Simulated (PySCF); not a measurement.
Match each property card to its molecule.

Structures:
1. `F[C](F)(F)[Cu]<-[c-]1[nH]cc[nH+]1`
2. `FC1C=C1`
3. `BC1=CSC=C1`
4. `C=CC[C@@H](C)C(C)C`
5. `N#[C][W-](<-[C-]#[O+])(<-[C-]#[O+])(<-[C-]#[O+])(<-[C-]#[O+])<-[C-]#[O+]`

Card P (geometry PBE0-D3(BJ)/def2-SVP):
* Rotational constants A, B, C: 22.922, 7.160, 6.375 GHz
* Static isotropic polarisability (CAM-B3LYP/def2-SVPD): 33.6 au
* Vertical ionisation energy (ΔSCF CAM-B3LYP/def2-SVPD): 11.09 eV
* 13C chemical shifts (computed TMS as zero) by class (GIAO PBE0/pcSseg-1): 131.6 (2 C), 63.0 (1 C) ppm
* Lowest singlet excitation (TDDFT CAM-B3LYP/def2-SVPD): 6.28 eV (197 nm, f = 0.001)
* HOMO energy (CAM-B3LYP/def2-SVPD): -9.89 eV

Card Q (geometry PBE0-D3(BJ)/def2-SVP):
* Rotational constants A, B, C: 0.588, 0.588, 0.587 GHz
* Static isotropic polarisability (PBE0/def2-SVPD): 156.2 au
* 13C chemical shifts (computed TMS as zero) by class (GIAO B3LYP/pcSseg-1 (def2-TZVP on W)): 221.2 (1 C), 218.1 (4 C), 139.1 (1 C) ppm
* Lowest triplet excitation (Tamm–Dancoff) (TDA PBE0/def2-SVPD): 2.94 eV
* Point group: C4v
* Lowest singlet excitation (TDDFT PBE0/def2-SVPD): 3.24 eV (383 nm, f = 0.000)
* HOMO energy (PBE0/def2-SVPD): -2.72 eV

Card R (geometry PBE0-D3(BJ)/def2-SVP):
* Rotational constants A, B, C: 6.981, 2.613, 1.901 GHz
* Static isotropic polarisability (CAM-B3LYP/def2-SVPD): 79.5 au
* HOMO energy (CAM-B3LYP/def2-SVPD): -8.53 eV
* Point group: Cs
* Strongest line among the 10 lowest singlet transitions (TDDFT CAM-B3LYP/def2-SVPD): S5 at 6.37 eV (195 nm, f = 0.291)

Card S (geometry PBE0-D3(BJ)/def2-SVP):
* Rotational constants A, B, C: 3.547, 0.437, 0.417 GHz
* Static isotropic polarisability (CAM-B3LYP/def2-SVPD): 85.8 au
* Lowest triplet excitation (Tamm–Dancoff) (TDA CAM-B3LYP/def2-SVPD): 4.02 eV
* Dipole moment (CAM-B3LYP/def2-SVPD): 12.26 D
* 13C chemical shifts (computed TMS as zero) by class (GIAO B3LYP/pcSseg-1 (pcSseg-2 on Cu)): 184.7 (1 C), 153.8 (1 C), 121.1 (2 C) ppm
* HOMO energy (CAM-B3LYP/def2-SVPD): -7.54 eV
* Strongest line among the 15 lowest singlet transitions (TDDFT CAM-B3LYP/def2-SVPD): S12 at 6.23 eV (199 nm, f = 0.124)

Card T (geometry PBE0-D3(BJ)/def2-SVP):
- Rotational constants A, B, C: 3.249, 1.096, 1.010 GHz
- Static isotropic polarisability (CAM-B3LYP/def2-SVPD): 98.8 au
- HOMO energy (CAM-B3LYP/def2-SVPD): -8.63 eV
- Vertical ionisation energy (ΔSCF CAM-B3LYP/def2-SVPD): 9.43 eV
- Lowest triplet excitation (Tamm–Dancoff) (TDA CAM-B3LYP/def2-SVPD): 4.35 eV
- Lowest singlet excitation (TDDFT CAM-B3LYP/def2-SVPD): 7.27 eV (171 nm, f = 0.032)

Each SMILES stands for a single optimised conformer of the isolated species (atoms past krypton carry core potentials, spin–orbit coupling is left out); the electronic structure was computed with PySCF and density fitting. NMR classes are plain means over equivalent atoms (diastereotopic ones count apart unless rotation or inversion swaps them), as if these changed places fast.

Task: Which card belongs to which structure?

Result: P = 2, Q = 5, R = 3, S = 1, T = 4. What ties each card to its structure:
- 1 (card S), C4H4CuF3N2, monoisotopic mass 200.0 u, 10 heavy atoms: 4 C in 3 classes; the least shielded carbon (184.7 ppm) is a carbon bonded to Cu and 2 N; an asymmetric top with C = 0.417 GHz, the lowest such constant on the cards; polarisability 85.8 au for 98 electrons; dipole 12.26 D.
- 2 (card P), C3H3F, monoisotopic mass 58.0 u, 4 heavy atoms: 3 C in 2 classes; the least shielded carbon (131.6 ppm) is an alkene CH carbon; an asymmetric top with C = 6.375 GHz, the highest such constant on the cards; polarisability 33.6 au for 30 electrons.
- 3 (card R), C4H5BS, monoisotopic mass 96.0 u, 6 heavy atoms: an asymmetric top with C = 1.901 GHz; polarisability 79.5 au for 50 electrons.
- 4 (card T), C8H16, monoisotopic mass 112.1 u, 8 heavy atoms: an asymmetric top with C = 1.010 GHz; polarisability 98.8 au for 64 electrons.
- 5 (card Q), [C6NO5W]-, monoisotopic mass 349.9 u, 13 heavy atoms: 6 C in 3 classes; point group C4v; a HOMO at -2.72 eV for the only species of charge -1; the least shielded carbon (221.2 ppm) is a carbon bonded to O and W; a symmetric top whose three constants happen to lie close together with C = 0.587 GHz; polarisability 156.2 au for 158 electrons. NMR values of atoms bound to W lack the spin–orbit term that these neighbours bring.

Wall times: PBE0/pcSseg-1 NMR shielding (7 atoms), 3 s; PBE0-D3(BJ)/def2-SVP geometry optimisation (5 runs, 7 to 24 atoms), 10 s to 8.4 min each; B3LYP/pcSseg-1 Cu:pcSseg-2 NMR shielding (14 atoms), 1.8 min; B3LYP/pcSseg-1 W:def2-TZVP NMR shielding (13 atoms), 1.9 min; TDDFT CAM-B3LYP/def2-SVPD (4 runs, 7 to 24 atoms), 18 s to 7 min each; TDDFT PBE0/def2-SVPD (13 atoms), 4.2 min. They ran on one thread of AMD EPYC or Intel Xeon at 2.5 GHz (where recorded). The times give a sense of scale, and aren't a controlled comparison. Some hosts were shared with other jobs.
